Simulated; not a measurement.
`FC#C[TeH]` + PH₃ → `P[TeH]` + `C#CF` at 298.15 K and 1 bar (ligand exchange at a Te–C bond).

Calculated with an electronic-structure code (gas phase, PBE0-D4/def2-TZVP geometries, no zero-point term in ΔE). CBS: MP2 limit from def2 TZ/QZ plus the TZ coupled-cluster correction, frozen cores. This one scheme is used for every species. def2 core potentials past Kr. For Te outer-core shells are correlated without core-valence functions, which leaves a few kJ/mol of doubt a bond.

```csv
species,CCSD(T)/CBS energy (Eh),H − E (kJ/mol),S (J/(mol·K))
`FC#C[TeH]`,-444.10206,63.5,311.7
PH₃,-342.72256,73.1,210.2
`P[TeH]`,-610.46278,77.5,290.3
`C#CF`,-176.38388,65.1,229.0
```

H − E and S are ideal-gas, rigid-rotor, harmonic terms from PBE0-D4/def2-TZVP. 1 Eh = 2625.50 kJ/mol, R = 8.31446 J/(mol·K).

Task: By hand: ΔE, ΔH, ΔS and ΔG.

Result: ΔE = (-610.46278) + (-176.38388) − (-444.10206) − (-342.72256) = -0.02204 Eh = -57.9 kJ/mol. Δ(H − E) = 77.5 + 65.1 − 63.5 − 73.1 = 6.0, so ΔH = -51.9 kJ/mol. ΔS = 290.3 + 229.0 − 311.7 − 210.2 = -2.6 J/(mol·K). ΔG = -51.9 − 298.15 × (-2.6)/1000 = -51.1 kJ/mol.

Task: By hand: the equilibrium constant, and the temperature at which ΔG would vanish if ΔH and ΔS stayed fixed.

Result: log₁₀ K = −ΔG/(RT ln 10) = 9.0. ΔG = 0 at ΔH/ΔS = 19962 K, far beyond where these terms or the molecules hold.

The number of gas molecules stays the same, so ΔS is small and ΔH decides. A doubt of 5 kJ/mol in ΔE shifts log₁₀ K by 0.9 here. These are equilibria of isolated gas molecules and say nothing of rates. Largest T1 diagnostic: 0.013 (customary marks: 0.02 for closed shells, 0.045 for open ones).

Wall-clock times of runs on species here (4 to 5 atoms): PBE0-D4/def2-TZVP relaxation (4 runs), 2.5 to 23 s each; PBE0-D4/def2-TZVP vibrational analysis (4 runs), 8.5 to 65 s each. They ran on 2 threads of AMD EPYC 7R13 or Arm Neoverse V1 (where recorded). Some hosts were shared with other jobs. The program was a development build.
